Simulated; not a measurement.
The same adduct formation along the group B, Al, Ga, In.

Isolated molecules relaxed with PBE0-D4/def2-TZVP; ΔE leaves out vibrations. CBS: MP2 limit from def2 TZ/QZ plus the TZ coupled-cluster correction, frozen cores. This one scheme is used for every species. DFT in def2-TZVPP. def2 core potentials past Kr. For Ga, In outer-core shells are correlated without core-valence functions, which leaves a few kJ/mol of doubt a bond. Scalar relativity is left out up to krypton. One conformer a species, not always the lowest.

```json
{"reaction": "`CB(Cl)Cl` + H₂O → `C[B-]([OH2+])(Cl)Cl`", "ωB97X-V (kcal/mol)": "-9.5", "CCSD(T)/CBS(def2) (kcal/mol)": "-8.2"}
{"reaction": "`[CH3][Al]([Cl])[Cl]` + H₂O → `[CH3][Al-]([OH2+])([Cl])[Cl]`", "ωB97X-V (kcal/mol)": "-26.4", "CCSD(T)/CBS(def2) (kcal/mol)": "-25.3"}
{"reaction": "`[CH3][Ga]([Cl])[Cl]` + H₂O → `[CH3][Ga-]([OH2+])([Cl])[Cl]`", "ωB97X-V (kcal/mol)": "-20.3", "CCSD(T)/CBS(def2) (kcal/mol)": "-19.1"}
{"reaction": "`[CH3][In]([Cl])[Cl]` + H₂O → `[CH3][In-]([OH2+])([Cl])[Cl]`", "ωB97X-V (kcal/mol)": "-19.6", "CCSD(T)/CBS(def2) (kcal/mol)": "-19.4"}
```

Largest T1 diagnostic: 0.012, for `[CH3][In]([Cl])[Cl]`.

Wall-clock times of runs on species here: PBE0-D4/def2-TZVP vibrational analysis (8 runs), 0.8 s to 10 min each. They ran on 2 to 4 threads of various AMD EPYC, Arm Neoverse and Intel Xeon processors (where recorded), plus one NVIDIA H100 GPU for one of the runs. Some shared hosts and GPUs; development build.
